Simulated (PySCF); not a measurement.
The same groups moved round the core (norbornane formyl+boryl). All species are isolated molecules in the gas phase. One relaxed conformer stands for each flexible species; it need not be the lowest. Strings in code marks are SMILES.

All values below come from B3LYP-D3(BJ)/def2-TZVP // PBE0-D4/def2-SVP (PySCF). All candidates: neutral, multiplicity 1. B3LYP has the VWN-RPA correlation part, as in Gaussian. Excitations are Tamm–Dancoff values on a coarser integration grid. The basis has no diffuse functions, so Rydberg states are missing or too high.

| Quantity | Result |
|---|---|
| T1 excitation (TDA) | 3.69 eV |
| LUMO | -1.63 eV |
| S1 excitation (TDA) | 4.29 eV |

Task: Which member has these values?
A. `B[C@]12CC[C@](C=O)(CC1)C2`
B. `B[C@]1(C=O)[C@H]2CC[C@@H]1CC2`
C. `B[C@@H]1[C@H]2CC[C@]1(C=O)CC2`
D. `B[C@@H]1[C@@H]2CC[C@@H](C2)[C@@H]1C=O`

Result: D, `B[C@@H]1[C@@H]2CC[C@@H](C2)[C@@H]1C=O`. The others give `B[C@]12CC[C@](C=O)(CC1)C2`: 3.59 eV, -1.83 eV, 4.14 eV; `B[C@]1(C=O)[C@H]2CC[C@@H]1CC2`: 3.51 eV, -2.03 eV, 3.91 eV; `B[C@@H]1[C@H]2CC[C@]1(C=O)CC2`: 3.65 eV, -1.81 eV, 4.20 eV
